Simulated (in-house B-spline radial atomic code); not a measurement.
**Ionising Ra²⁺ with different functionals**

Computed with an all-electron radial atomic-structure program (B-spline basis): scalar-relativistic (spin-free X2C) Hamiltonian, Fermi nucleus of rms radius 5.7211 fm, spin-polarised at highest spin, spherical fractional occupations for the functionals, the average over the highest-spin determinants for Hartree-Fock. The ionisation energy is the difference of two self-consistent energies, [Xe] 4f14 5d10 6s2 6p6 → [Xe] 4f14 5d10 6s2 6p5, without Breit or QED terms; ε is the level of the shell that loses the electron (its least bound occupied spin orbital). There is no spin-orbit coupling in this Hamiltonian.

Hybrids are left out here: with spherical fractional occupations of an open shell their exact exchange keeps a self-interaction that integer-occupation calculations don't have.

```json
{"method": "Hartree-Fock", "rung": "Hartree-Fock", "ΔSCF (eV)": "33.03", "-ε(6p) (eV)": "33.61"}
{"method": "LDA VWN5", "rung": "LDA", "ΔSCF (eV)": "33.95", "-ε(6p) (eV)": "28.94"}
{"method": "LDA PW92", "rung": "LDA", "ΔSCF (eV)": "33.95", "-ε(6p) (eV)": "28.94"}
{"method": "LDA exchange-only", "rung": "LDA", "ΔSCF (eV)": "32.46", "-ε(6p) (eV)": "27.52"}
{"method": "PBE", "rung": "GGA", "ΔSCF (eV)": "33.69", "-ε(6p) (eV)": "28.73"}
{"method": "PBEsol", "rung": "GGA", "ΔSCF (eV)": "33.74", "-ε(6p) (eV)": "28.77"}
{"method": "BLYP", "rung": "GGA", "ΔSCF (eV)": "33.51", "-ε(6p) (eV)": "28.52"}
{"method": "RPBE", "rung": "GGA", "ΔSCF (eV)": "33.63", "-ε(6p) (eV)": "28.69"}
{"method": "PW91", "rung": "GGA", "ΔSCF (eV)": "33.76", "-ε(6p) (eV)": "28.79"}
{"method": "BP86", "rung": "GGA", "ΔSCF (eV)": "33.82", "-ε(6p) (eV)": "28.84"}
{"method": "AM05", "rung": "GGA", "ΔSCF (eV)": "33.73", "-ε(6p) (eV)": "28.75"}
{"method": "OLYP", "rung": "GGA", "ΔSCF (eV)": "33.66", "-ε(6p) (eV)": "28.72"}
{"method": "TPSS", "rung": "meta-GGA", "ΔSCF (eV)": "33.77", "-ε(6p) (eV)": "28.85"}
{"method": "SCAN", "rung": "meta-GGA", "ΔSCF (eV)": "34.08", "-ε(6p) (eV)": "29.21"}
{"method": "r2SCAN", "rung": "meta-GGA", "ΔSCF (eV)": "34.04", "-ε(6p) (eV)": "29.17"}
{"method": "revTPSS", "rung": "meta-GGA", "ΔSCF (eV)": "33.82", "-ε(6p) (eV)": "28.90"}
```

Problem. How do they compare with the NIST value?

Solution. NIST lists 31 eV ± 1.6 (tabulated theory, ground level to ground level). Errors run from +1.46 to +3.08 eV; all lie within about twice that uncertainty, so the table can't rank the methods. Hartree-Fock also lacks correlation.

Run times: 16 timed runs behind this took 0.54 to 0.9 s of wall time each (median 0.59 s), on one thread (processor not recorded).
